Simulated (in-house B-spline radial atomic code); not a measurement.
# BLYP excitations of Th4+

Method: BLYP. Computed with a B-spline radial code for spherical atoms: linear response of the closed shell [Xe] 4f14 5d10 6s2 6p6 with the functional's adiabatic kernel; scalar-relativistic (spin-free one-electron X2C), finite nucleus, no spin-orbit coupling, no double excitations, S, P, D and F terms only; shells from n = 4 respond. Only terms of natural parity with L up to 3 were computed.

Spin-orbit coupling is strong here, so these LS terms don't match observed levels.

Command:
```bash
python run_td.py task.json out
```
Settings (radii: box in bohr, nucleus in fm):
```
Z                        90
electrons                86
configuration            [Xe] 4f14 5d10 6s2 6p6
hamiltonian              x2c
method                   b88,lyp
box_radius               19.1
rms_radius               5.7848
intervals                70
```

Cost of the run: 2.3 s on 1 thread of Intel(R) Xeon(R) 6975P-C (Granite Rapids) (shared host).

The lowest states, in the order of their Tamm-Dancoff energies; the method's threshold (minus the highest occupied level) is 54.94 eV. Labels give the largest channel, * marks a mixed state, and oscillator strengths are full-response dipole values. Semilocal kernels can invert the small singlet-triplet splittings of Rydberg terms. Energies in eV:

```tsv
state	full response	Tamm-Dancoff	oscillator strength
6p → 5f 3D	18.083	18.141	-
6p → 5f 1D	21.247	21.466	-
6p → 6d 3P	?	?	-
6p → 6d 3F	22.479	22.537	-
6p → 6d 1F	23.839	23.860	-
6p → 7s 3P	25.286	25.292	-
6p → 7s 1P	25.586	25.640	0.0483
6p → 6d 1P	?	?	?
6p → 7p 3S	31.58	31.59	-
6p → 7p 3D	31.78	31.79	-
```

Q: Where does 6p → 6d 3P lie?

A: At 22.249 eV in full response, 22.301 eV in Tamm-Dancoff.

Q: Where does 6p → 6d 1P lie?

A: At 27.972 eV in full response, 28.665 eV in Tamm-Dancoff, oscillator strength 6.56.

Q: How large is the singlet-triplet splitting of 6p → 5f (D terms) in Tamm-Dancoff?

A: 3.32 eV, from the unrounded values.

Q: What polarisabilities and dispersion coefficient does the method give?

A: Dipole 7.675 bohr³, quadrupole 28.98 bohr⁵, C6 54.87 hartree·bohr⁶ for two such species.
